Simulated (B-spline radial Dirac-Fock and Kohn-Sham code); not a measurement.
Elastic scattering of 737 eV electrons by neutral bohrium

The computed values come from a radial finite-basis atomic code: relativistic (Dirac) partial waves in the static field of the Dirac-Fock atom with Furness-McCarthy exchange, without polarisation or absorption potentials.

Input of the calculation (task.json; shells as n, l, electrons):

```json
{"items": [{
  "Z": 107,
  "q": 0,
  "cfg": [[1, 0, 2], [2, 0, 2], [2, 1, 6], [3, 0, 2], [3, 1, 6], [3, 2, 10], [4, 0, 2], [4, 1, 6], [4, 2, 10], [4, 3, 14], [5, 0, 2], [5, 1, 6], [5, 2, 10], [5, 3, 14], [6, 0, 2], [6, 1, 6], [6, 2, 5], [7, 0, 2]],
  "A": 270,
  "rrms": 5.9733,
  "do": "elastic",
  "energies": [[737.0, 0]],
  "theta": [5, 10, 15, 20, 25, 30, 35, 40, 45, 50, 55, 60, 65, 70, 75, 80, 85, 90, 95, 100, 105, 110, 115, 120, 125, 130, 135, 140, 145, 150, 155, 160, 165, 170, 175]
}]}
```

Run with: `python xray2_run.py task.json out`

| θ (°) | dσ/dΩ (a₀²/sr) | Sherman function |
| --- | --- | --- |
| 5 | 88.0 | -0.001 |
| 10 | 23.3 | 0.000 |
| 15 | 7.07 | 0.013 |
| 20 | 3.62 | 0.034 |
| 25 | 2.36 | 0.037 |
| 30 | 1.43 | 0.015 |
| 35 | 0.686 | -0.055 |
| 40 | 0.279 | -0.223 |
| 45 | 0.232 | -0.195 |
| 50 | 0.409 | 0.006 |
| 55 | 0.600 | 0.098 |
| 60 | 0.644 | 0.156 |
| 65 | 0.504 | 0.222 |
| 70 | 0.264 | 0.341 |
| 75 | 0.0660 | 0.676 |
| 80 | 0.0135 | -0.702 |
| 85 | 0.121 | -0.463 |
| 90 | 0.311 | -0.270 |
| 95 | 0.464 | -0.194 |
| 100 | 0.493 | -0.158 |
| 105 | 0.384 | -0.147 |
| 110 | 0.205 | -0.166 |
| 115 | 0.0546 | -0.311 |
| 120 | 0.00977 | -0.755 |
| 125 | 0.0787 | -0.053 |
| 130 | 0.201 | -0.022 |
| 135 | 0.287 | -0.018 |
| 140 | 0.273 | -0.019 |
| 145 | 0.167 | -0.025 |
| 150 | 0.0429 | -0.069 |
| 155 | 0.00807 | -0.276 |
| 160 | 0.139 | -0.016 |
| 165 | 0.432 | -0.006 |
| 170 | 0.801 | -0.003 |
| 175 | 1.11 | -0.001 |

The total elastic cross section is 13.0 a₀², the first transport cross section 3.29 a₀² and the second, weighted with (3/2) sin²θ, 4.09 a₀². The mean deflection is ⟨1 − cos θ⟩ = 0.252, and 12 % of the collisions scatter beyond 90°.

On this grid of angles the cross section has minima near 45°, 80°, 120°, 155°, from interference among the few low partial waves with large phase shifts.
